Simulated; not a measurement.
Task: These are the eigenvalues of the occupied orbitals of an atom or ion with whole-number occupations (Ry). All-electron calculation, Dirac Kohn-Sham, exchange-only PBE, spin-unpolarised, spherical densities, finite nucleus; Fermi nuclear charge, rms radius of each element as measured or else 0.836 A^(1/3) + 0.57 fm. Program: a radial shooting solver on a logarithmic mesh with Libxc functionals.

| orbital | eigenvalue |
|---|---|
| 1s1/2 | -8362.226 |
| 2s1/2 | -1622.593 |
| 2p1/2 | -1568.742 |
| 2p3/2 | -1302.058 |
| 3s1/2 | -468.1461 |
| 3p1/2 | -443.4097 |
| 3p3/2 | -381.8384 |
| 3d3/2 | -342.0954 |
| 3d5/2 | -329.4933 |
| 4s1/2 | -174.6269 |
| 4p1/2 | -163.4231 |
| 4p3/2 | -146.5609 |
| 4d3/2 | -128.5594 |
| 4d5/2 | -125.3325 |
| 4f5/2 | -102.0103 |
| 4f7/2 | -101.1191 |

Which element is it, and in what charge state? The configuration may be excited. Open shells, if any, fill j = l - 1/2 first.

Result: Z = 91, protactinium, charge +34: Pa34+ in [Kr] 4d10 4f11. The list shows which subshells hold electrons but not how many an open one holds; the 1s level, -4181.1 hartree, gives Z - s = 91.4 by -(Z - s)^2/2, which with screening and relativity narrows Z to a few neighbours, and the depths of the outer levels then fix element, charge and occupations together.

Timing: the run behind this took 0.12 s of wall time on one thread (processor not recorded).
